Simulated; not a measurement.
A set of 12 reactions (ligand exchange), with CCSD(T)/CBS values in kJ/mol:

| reaction | ΔE |
| --- | --- |
| `C#C[Si](C)(F)Cl` + NH₃ → `C[Si](N)(F)Cl` + `C#C` | -29.7 |
| `[OH][Zr]12345678([Cl])([C@H]9[C@@H]1[C@@H]2[C@@H]3[C@H]94)[C@H]1[C@@H]5[C@@H]6[C@@H]7[C@H]18` + H–F → `[OH][Zr]12345678([F])([C@H]9[C@@H]1[C@@H]2[C@@H]3[C@H]94)[C@H]1[C@@H]5[C@@H]6[C@@H]7[C@H]18` + HCl | 8.7 |
| `F[SiH](F)[Si](Cl)(Cl)Cl` + `N[SiH](Cl)Cl` → `F[SiH](F)N[SiH](Cl)Cl` + `Cl[SiH](Cl)Cl` | -101.6 |
| `N[SiH](O)[SiH3]` + HCl → `N[SiH]([SiH3])Cl` + H₂O | -11.5 |
| `O=C=N[SiH](Cl)Cl` + CH₃SH → `CS[SiH](Cl)Cl` + `N=C=O` | 29.4 |
| `N[SiH](O)[SiH3]` + `BO` → `BO[SiH](N)[SiH3]` + H₂O | -0.6 |
| `N[SiH](O)[SiH3]` + `C=N` → `C=N[SiH](N)[SiH3]` + H₂O | 55.0 |
| `F[SiH](F)[Si](Cl)(Cl)Cl` + `[SiH3]S` → `F[SiH](F)S[SiH3]` + `Cl[SiH](Cl)Cl` | -90.3 |
| `N[SiH](O)[SiH3]` + HBr → `N[SiH](O)Br` + SiH₄ | -120.6 |
| `O=C=N[SiH](Cl)Cl` + H–F → `O=C=N[SiH](F)Cl` + HCl | -46.9 |
| `O=C=N[SiH](Cl)Cl` + CH₃OH → `CO[SiH](Cl)Cl` + `N=C=O` | -20.2 |
| `C#C[Si](C)(F)Cl` + HCl → `C#C[Si](F)(Cl)Cl` + CH₄ | -87.3 |

Isolated molecules relaxed with PBE0-D4/def2-TZVP; ΔE leaves out vibrations. CBS: MP2 limit from def2 TZ/QZ plus the TZ coupled-cluster correction, frozen cores. This one scheme is used for every species. Functionals use def2-TZVPP. B3LYP here is the variant with VWN-RPA as its local correlation; programs differ in this. def2 core potentials past Kr. For Br, Zr outer-core shells are correlated without core-valence functions, which leaves a few kJ/mol of doubt a bond. Scalar relativity is left out up to krypton. One conformer a species, not always the lowest.

Problem. Give the mean, mean absolute and largest difference (level minus CCSD(T)/CBS, kJ/mol) for: r2SCAN-D4, PBE0-D4, ωB97M-V, B2PLYP, PBE, r2SCAN, PBE0, B3LYP, HF/def2-TZVPP, MP2/def2-TZVPP, CCSD/def2-TZVPP, MP2/def2-QZVPP, HF/CBS(def2), MP2/CBS(def2). (Best estimate.)

Solution. The program gave:
```csv
level,mean,mean absolute,largest
r2SCAN-D4,-0.7,4.3,-15.6
PBE0-D4,2.7,5.7,16.6
ωB97M-V,-1.5,3.2,-11.9
B2PLYP,0.4,4.4,-13.2
PBE,3.8,9.0,26.8
r2SCAN,-0.8,4.6,-17.7
PBE0,2.8,5.4,15.9
B3LYP,1.4,7.8,-25.5
HF/def2-TZVPP,-1.6,11.7,27.9
MP2/def2-TZVPP,0.0,4.4,12.8
CCSD/def2-TZVPP,0.9,4.3,9.4
MP2/def2-QZVPP,-0.8,4.7,14.1
HF/CBS(def2),-2.1,12.3,29.2
MP2/CBS(def2),-1.1,5.6,15.8
```

The largest T1 diagnostic in the set is 0.018, for `N=C=O` (customary mark 0.02).

CCSD(T)/CBS is a level of theory with its own doubt, and the functionals carry their triple-zeta basis error, so these figures describe this set and don't rank the functionals.

Wall times of runs on species here (2 to 24 atoms): PBE0-D4/def2-TZVPP single point (33 runs), 0.15 to 9.5 s each on 2 to 11 threads, plus one NVIDIA H100 GPU for 4 of the runs; wB97M-V/def2-TZVPP single point (33 runs), 0.55 to 32 s each on 2 to 11 threads, plus one NVIDIA H100 GPU for 4 of the runs; CCSD(T)/def2-QZVPP single point (14 runs), 0.75 to 87 s each on 2 to 4 threads, plus one NVIDIA H100 GPU for one of the runs; PBE0-D4/def2-TZVP vibrational analysis (27 runs), 0.8 s to 8.4 min each on 2 to 4 threads, plus one NVIDIA H100 GPU for one of the runs. They ran on various AMD EPYC, Arm Neoverse and Intel Xeon processors (where recorded). Some hosts and some GPUs were shared with other jobs. The program was a development build.
